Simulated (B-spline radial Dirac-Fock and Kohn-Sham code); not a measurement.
Binding energies of Bk³⁺ at several levels of theory

System: the Bk³⁺ ion, configuration [Rn] 5f7 7p1 (an excited configuration).

The density-functional columns are spherical, spin-unpolarised Dirac-Kohn-Sham results without Breit or QED terms: −ε is minus the orbital energy of the initial state and ΔSCF the difference of two total energies. The reference in the last column comes from Dirac-Fock ΔSCF + Breit + QED. All numbers are from a radial atomic solver, in eV; a selection of levels is shown. For the 1s level of heavy atoms much of the gap between ΔSCF and the reference is the Breit and QED part, -888.3 eV here; for other levels the error of the functional can be larger.

| level | LDA −ε | LDA ΔSCF | Dirac-Fock |
| --- | --- | --- | --- |
| 1s | 131642.2 | 132485.2 | 131594.8 |
| 2s | 25126.6 | 25290.6 | 25312.6 |
| 2p1/2 | 24314.5 | 24531.6 | 24416.5 |
| 2p3/2 | 19323.8 | 19485.8 | 19480.6 |
| 3s | 6477.6 | 6527.5 | 6600.7 |
| 3p1/2 | 6098.4 | 6153.0 | 6194.3 |
| 3p3/2 | 4932.7 | 4978.4 | 5031.9 |
| 3d3/2 | 4328.3 | 4383.8 | 4401.9 |
| 3d5/2 | 4099.1 | 4151.6 | 4176.2 |
| 4s | 1727.4 | 1749.7 | 1801.7 |
| 4p1/2 | 1552.2 | 1574.7 | 1614.9 |
| 4p3/2 | 1239.9 | 1260.1 | 1301.1 |
| 4d3/2 | 960.4 | 980.8 | 1006.1 |
| 4d5/2 | 904.1 | 923.9 | 949.5 |
| 4f5/2 | 535.6 | 556.5 | 559.2 |
| 4f7/2 | 520.2 | 540.8 | 544.3 |
| 5s | 421.7 | 433.5 | 451.2 |
| 5p1/2 | 350.4 | 361.9 | 373.8 |
| 5p3/2 | 271.1 | 281.7 | 295.9 |
| 5d3/2 | 166.1 | 176.0 | 179.7 |
| 5d5/2 | 154.2 | 163.9 | 167.9 |
| 5f | 39.47 | 47.46 | 44.63 |
| 6s | 89.20 | 96.50 | 98.97 |
| 6p1/2 | 67.31 | 74.18 | 72.88 |
| 6p3/2 | 53.39 | 59.60 | 58.35 |
| 7p | 19.59 | 22.33 | 21.28 |

Values without a named source are computed, but for edge energies of neutral atoms, which are taken from tables.
